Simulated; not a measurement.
`C[CH](C)[InH2]` + `C=[C]([AlH2])S` → `C=[C]([AlH2])SC` + `C[CH2][InH2]`  (substitution at a C–C bond)

Program: an electronic-structure code. Geometries: PBE0-D4/def2-TZVP. ΔE: electronic, gas phase. CCSD(T)/CBS is the MP2 limit (def2-TZVPP, def2-QZVPP) plus CCSD(T) − MP2 in def2-TZVPP, frozen cores. DFT in def2-TZVPP. B3LYP here is the variant with VWN-RPA as its local correlation; programs differ in this. HSE06 is defined as in plane-wave codes. def2 core potentials past Kr. For In outer-core shells are correlated without core-valence functions, which leaves a few kJ/mol of doubt a bond. One conformer a species, not always the lowest.

```csv
level,ΔE (kcal/mol),difference from CCSD(T)/CBS
LDA (SPW92),-0.1,-0.8
PBE-D4,-0.8,-1.5
revPBE-D4,-0.7,-1.4
BLYP-D4,-0.5,-1.2
B97M-V,-0.4,-1.1
PBE0-D4,-0.6,-1.3
B3LYP-D4,-0.4,-1.1
r2SCANh-D4,-0.6,-1.3
r2SCAN0-D4,-0.5,-1.2
HSE06-D4,-0.6,-1.3
BHLYP-D4,-0.2,-0.9
CAM-B3LYP-D4,-0.1,-0.8
ωB97X-V,-0.4,-1.1
ωB97M-V,-0.3,-1.0
B2PLYP,-0.2,-0.9
PBE-QIDH,-0.2,-0.9
revPBE,-0.9,-1.6
BLYP,-0.6,-1.3
r2SCAN,-0.6,-1.3
PBE0,-0.6,-1.3
B3LYP,-0.5,-1.2
r2SCANh,-0.6,-1.3
r2SCAN0,-0.5,-1.2
HSE06,-0.6,-1.3
BHLYP,-0.3,-1.0
LC-ωPBE,-0.6,-1.3
RPA@PBE/def2-TZVPP,1.2,0.5
CCSD/def2-SVP,3.2,2.5
CCSD(T)/def2-SVP,3.1,2.4
HF/def2-TZVPP,-0.1,-0.8
MP2/def2-TZVPP,0.5,-0.2
SCS-MP2/def2-TZVPP,0.5,-0.2
CCSD/def2-TZVPP,0.9,0.2
CCSD(T)/def2-TZVPP,0.8,0.1
HF/def2-QZVPP,-0.1,-0.8
MP2/def2-QZVPP,0.5,-0.2
SCS-MP2/def2-QZVPP,0.5,-0.2
HF/CBS(def2),-0.1,-0.8
MP2/CBS(def2),0.5,-0.2
CCSD/CBS(def2),0.9,0.2
CCSD(T)/CBS,0.7,0
```

Largest T1 diagnostic among the species: 0.012.

At CCSD(T), def2-SVP lies +2.4 kcal/mol from the extrapolated value and def2-TZVPP +0.1 kcal/mol. Leaving LDA and LC-ωPBE aside and taking each functional with its dispersion term where it has one, the values spread over 0.6 kcal/mol, from PBE-D4 to CAM-B3LYP-D4. LDA lies +0.8 kcal/mol from PBE without D4.

CCSD(T)/CBS has its own doubt, a few kJ/mol and more with outer-core shells, so smaller differences from it don't rank the levels.

Wall times of runs on species here (9 to 13 atoms): BLYP-D4/def2-TZVPP single point (4 runs), 2 to 5.5 s each; CAM-B3LYP-D4/def2-TZVPP single point (4 runs), 2.4 to 10 s each; wB97X-V/def2-TZVPP single point (4 runs), 6 to 18 s each; PBE0-D4/def2-TZVP vibrational analysis (4 runs), 91 s to 10 min each. They ran on 2 to 4 threads of Arm Neoverse V1 or Arm Neoverse V2 (where recorded). Some hosts were shared with other jobs. The program was a development build.
